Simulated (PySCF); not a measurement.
## At²⁺: excitation energy

At²⁺ [Xe] 4f14 5d10 6s2 6p3 (4S) → At²⁺ [Xe] 4f14 5d10 6s1 6p3 7s1 (6S), as a difference of total energies. Calculation: PySCF 2.14, in aug-cc-pVQZ-PP with one added diffuse shell each of s, p, d, f, g type with ECP60MDF (8s8p6d4f3g, 117 functions); scalar relativity through the core potential. Correlated levels: valence: 5s2 5p6 5d10 frozen. The calculations carry no spin-orbit coupling.

| method | excitation energy (eV) |
| --- | --- |
| UHF | 22.864 |
| LDA | 25.552 |
| PBE | 25.161 |
| PBE0 | 24.907 |
| r2SCAN | 25.066 |
| r2SCANh | 24.969 |
| TPSSh | 25.109 |
| M06-2X | 24.817 |
| MP2 (valence) | 23.744 |
| SCS-MP2 (valence) | 24.187 |

Question: How much does correlation contribute at MP2 (valence)?

Answer: 23.744 − (22.864) = 0.880 eV, measured against UHF.

Spin-orbit coupling is strong in these open shells (close to jj coupling). The scalar numbers leave it out and a first-order estimate fails, so it can dominate the gap to the real levels.

The promoted electron is Rydberg-like, and one or two diffuse shells describe it only roughly, which tends to raise the upper state.
